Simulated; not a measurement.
Kinetic energies: the exact non-interacting value of the Kohn-Sham orbitals and orbital-free approximations, as 100 (|E| - |E exact|)/|E exact|, negative where the magnitude is too small. Species: Cu [Ar] 3d10 4s1; Os11+ [Kr] 4d10 4f14 5s2 5p3; Re [Xe] 4f14 5d5 6s2; He [He]; Ne3+ [He] 2s2 2p3. Calculated with a radial shooting solver on a logarithmic mesh with Libxc functionals: non-relativistic Kohn-Sham, LDA (Slater exchange, Perdew-Wang correlation), spin-polarised, spherical densities, point nucleus. Every spin shell is full or empty, so the densities are truly spherical. Functionals are evaluated on that one density, not self-consistently.

functional	Cu	Os11+	Re	He	Ne3+
exact (hartree)	1635.99	16245.1	15774.7	2.76739	123.207
Thomas-Fermi	-6.46	-4.75	-4.75	-11.27	-8.64
von Weizsacker	-50.14	-63.86	-63.82	0.00	-24.58
TF + vW	+43.39	+31.39	+31.43	+88.73	+66.78
TF + vW/9	-0.92	-0.73	-0.73	-0.16	-0.26
TF + vW/5	+3.51	+2.48	+2.49	+8.73	+6.44
LC94	-0.16	-0.02	-0.02	-0.47	+0.10
APBEK	-0.07	0.00	+0.01	-0.53	+0.18
Perdew 92	-0.91	-0.72	-0.72	-0.14	-0.24
Thakkar	-0.59	-0.80	-0.80	-0.15	+0.09
Pearson	-1.36	-0.90	-0.89	-4.93	-2.78
LKT	+23.57	+16.26	+16.26	+58.81	+41.19
PG1	+18.66	+12.68	+12.68	+51.12	+34.64
DePristo-Kress	-0.24	-0.24	-0.23	-0.37	-0.52
Ernzerhof	-0.53	-0.51	-0.51	+3.08	+1.06

Timing: 5 timed runs behind this took 0.11 to 0.45 s of wall time each (median 0.3 s), on one thread (processor not recorded).
